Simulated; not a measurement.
Reactions of H4OSSi, SMILES `O[SiH2]S`.

Computed with an electronic-structure code on PBE0-D4/def2-TZVP structures; ΔE is electronic, products minus reactants. CCSD(T)/CBS is the MP2 limit (def2-TZVPP, def2-QZVPP) plus CCSD(T) − MP2 in def2-TZVPP, frozen cores. This one scheme is used for every species. Functionals use def2-TZVPP. Each species was taken in one conformer, which may not be the lowest. Close contacts that the SMILES don't draw, and that count in the energies: S···Al 2.50 Å in `N[SiH2][AlH][SiH2]S`.

```tsv
reaction	ωB97M-V (kJ/mol)	CCSD/CBS(def2) (kJ/mol)
`O[SiH2]S` + `[SiH3]C1N[SiH2]1` → `[SiH3][SiH2]S` + `OC1N[SiH2]1`	181	184
`O[SiH2]S` + `C[SiH2]C=O` → `O=C[SiH](O)S` + `C[SiH3]`	-6	-4
`O[SiH2]S` + `CO[SiH3]` → `[SiH3]OC[SiH2]S` + H₂O	110	110
`O[SiH2]S` + `N[SiH2][AlH2]` → `N[SiH2][AlH][SiH2]S` + H₂O	74	79
```

Give the CCSD(T)/CBS values in the same order. (Best estimate.)

The program gave: 183, -5, 107, 70 kJ/mol.

Largest T1 diagnostic: 0.014, for `O=C[SiH](O)S`.

Wall-clock times of runs on species here: PBE0-D4/def2-TZVP vibrational analysis (11 runs), 0.8 s to 4.9 min each. They ran on 2 to 4 threads of various AMD EPYC and Arm Neoverse processors (where recorded). Some shared hosts; development build.
